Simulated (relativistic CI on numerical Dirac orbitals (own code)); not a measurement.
## Bh⁸⁶⁺: q coefficients and field-shift factors

Method of calculation: Dirac-Coulomb-Breit CI, separate exchange-only KLI orbitals for each configuration, derivatives by finite differences, unscaled Slater integrals, QED left out (own radial code, finite nucleus).

Configurations in the expansion (outside the closed core [Ne]): 3s2 3p6 3d3, 3s2 3p5 3d4, 3s 3p6 3d4, 3p6 3d5, 3s2 3p6 3d2 4s, 3s2 3p6 3d2 4p, 3s2 3p6 3d2 4d, 3s2 3p5 3d3 4s. Levels of other configurations are missing.

With x = (α/α₀)² − 1 an excitation energy changes as ω = ω₀ + qx; K = 2q/ω₀ is the relative enhancement. Terms are leading LS components, so labels can repeat. The field-shift factor is F = δν/δ⟨r²⟩ for the transition from the lowest level.

Lowest level 3s2 3p6 3d3 2D_3/2.

```tsv
Level	ω₀ (cm⁻¹)	q (cm⁻¹)	K	F (GHz/fm²)
3s2 3p6 3d3 4F_5/2	3208551	3.479e+06	2.17	650
3s2 3p6 3d3 4P_3/2	3286757	3.484e+06	2.12	652
3s2 3p6 3d3 2H_9/2	3304605	3.43e+06	2.08	652
3s2 3p6 3d3 2G_7/2	3329962	3.452e+06	2.07	651
3s2 3p6 3d3 4P_1/2	3356222	3.477e+06	2.07	650
3s2 3p6 3d3 2D_5/2	3695292	3.509e+06	1.9	667
3s2 3p5 3d4 2P°_3/2	3870560	496400	0.256	533
3s2 3p6 3d3 4F_7/2	6520981	6.958e+06	2.13	1310
3s2 3p6 3d3 4F_9/2	6575282	6.936e+06	2.11	1310
3s2 3p6 3d3 4P_3/2	6669280	6.983e+06	2.09	1310
3s2 3p6 3d3 2H_11/2	6678775	6.911e+06	2.07	1310
3s2 3p6 3d3 2P_1/2	6705518	6.975e+06	2.08	1310
3s2 3p6 3d3 4P_5/2	6706254	6.969e+06	2.08	1300
```

At this charge energies of transitions that change n are usually good to better than 1 %, and those within a shell (Δn = 0) to a few per cent.
